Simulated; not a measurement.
All-electron atom: Er4+ in [Kr] 4d10 4f10 5s2 5p5 5d1 (not the ground configuration). Method: Dirac Kohn-Sham, BLYP, spin-unpolarised, spherical densities, point nucleus; open shells fill j = l - 1/2 first; computed with a radial shooting solver on a logarithmic mesh with Libxc functionals.

Unscreened Slater integrals over Kohn-Sham orbitals (cm^-1). Large and small components are both included. Empty in this configuration: 5d5/2.

integral          value
F0(5d3/2,5d3/2)  107470
F2(5d3/2,5d3/2)   57055
F0(5d3/2,4f7/2)  135660
F2(5d3/2,4f7/2)   35739
G3(5d3/2,4f7/2)   13446
G5(5d3/2,4f7/2)   10366
F0(5d3/2,4f5/2)  135860
F2(5d3/2,4f5/2)   35329
G1(5d3/2,4f5/2)   15500
G3(5d3/2,4f5/2)   13114
F0(5d3/2,5p3/2)  120380
F2(5d3/2,5p3/2)   60949
G1(5d3/2,5p3/2)   73980
G3(5d3/2,5p3/2)   45975
F0(5d3/2,5d5/2)  106500
F2(5d3/2,5d5/2)   56546
G2(5d3/2,5d5/2)   56511
G4(5d3/2,5d5/2)   37758
F0(4f7/2,4f7/2)  278600
F2(4f7/2,4f7/2)  132850
F4(4f7/2,4f7/2)   83422
F6(4f7/2,4f7/2)   60034
F0(4f7/2,4f5/2)  280360
F2(4f7/2,4f5/2)  133730
F4(4f7/2,4f5/2)   83985
G2(4f7/2,4f5/2)  133350
G4(4f7/2,4f5/2)   83760
G6(4f7/2,4f5/2)   60283
F0(4f7/2,5p3/2)  170340
F2(4f7/2,5p3/2)   57010
G2(4f7/2,5p3/2)   27277
G4(4f7/2,5p3/2)   21623
F0(4f7/2,5d5/2)  133470
F2(4f7/2,5d5/2)   34510
F4(4f7/2,5d5/2)   16966
G1(4f7/2,5d5/2)   15046
G3(4f7/2,5d5/2)   12764
G5(4f7/2,5d5/2)  9868.3
F0(4f5/2,4f5/2)  282170
F2(4f5/2,4f5/2)  134640
F4(4f5/2,4f5/2)   84570
F0(4f5/2,5p3/2)  170730
F2(4f5/2,5p3/2)   56536
G2(4f5/2,5p3/2)   26609
G4(4f5/2,5p3/2)   21173
F0(4f5/2,5d5/2)  133670
F2(4f5/2,5d5/2)   34108
F4(4f5/2,5d5/2)   16676
G1(4f5/2,5d5/2)   14539
G3(4f5/2,5d5/2)   12427
G5(4f5/2,5d5/2)  9627.3
F0(5p3/2,5p3/2)  140950
F2(5p3/2,5p3/2)   76367
F0(5p3/2,5d5/2)  118910
F2(5p3/2,5d5/2)   59682
G1(5p3/2,5d5/2)   71573
G3(5p3/2,5d5/2)   44502
F0(5d5/2,5d5/2)  105560
F2(5d5/2,5d5/2)   56091
F4(5d5/2,5d5/2)   37481

Time and hardware: the calculation behind this took 0.19 s of wall time on one thread (processor not recorded).
